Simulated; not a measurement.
All-electron atom: At II in [Hg] 6p4 (the NIST ground configuration).

Method: Dirac Kohn-Sham, PBE, spin-unpolarised, spherical densities, point nucleus; open shells are shared between the two j in proportion to 2j + 1; speed of light set to 685.18 atomic units (5 times the physical value, a model run); computed with a radial shooting solver on a logarithmic mesh with Libxc functionals.

Energy parts (Ry):
| part | energy |
|---|---|
| total | -42648.6929 |
| kinetic | 42857.1219 |
| electron-nucleus | -101536.1118 |
| Hartree | 16799.8077 |
| exchange-correlation | -769.5106 |

Orbitals (lengths in bohr, moments of r in powers of bohr; r(90%) holds 90 % of the orbital's charge):
orbital     occ.  eigenvalue (Ry)       <r^4>  r(90%)
1s1/2          2        -6284.525   4.448e-07  0.0315
2s1/2          2        -1071.430  0.00007033   0.114
2p1/2          2        -1033.255  0.00004373   0.101
2p3/2          4        -1027.372  0.00004449   0.102
3s1/2          2        -260.5076    0.002334   0.272
3p1/2          2        -242.2217    0.002043   0.264
3p3/2          4        -240.9180    0.002069   0.265
3d3/2          4        -206.9294    0.001348   0.239
3d5/2          6        -206.5758    0.001354   0.239
4s1/2          2        -60.78388     0.04861   0.578
4p1/2          2        -52.63058     0.05118   0.586
4p3/2          4        -52.31015     0.05180   0.588
4d3/2          4        -37.27347     0.05745   0.606
4d5/2          6        -37.19578     0.05768   0.606
4f5/2          6        -16.69385     0.07317   0.642
4f7/2          8        -16.67354     0.07333   0.642
5s1/2          2        -11.64469       1.051    1.24
5p1/2          2         -8.76732       1.377    1.33
5p3/2          4         -8.70225       1.395    1.34
5d3/2          4         -3.92035       3.098    1.63
5d5/2          6         -3.90874       3.114    1.63
6s1/2          2         -1.71016       39.61    3.09
6p1/2    1.33333         -1.06715       80.18    3.69
6p3/2    2.66667         -1.05972       81.44    3.70

The highest occupied level is 6p3/2 at -14.418 eV. The density falls to 0.001 e/bohr^3 at r = 4.41 bohr.

Cost: the run behind this needed 0.18 s of wall time on one thread (processor not recorded).
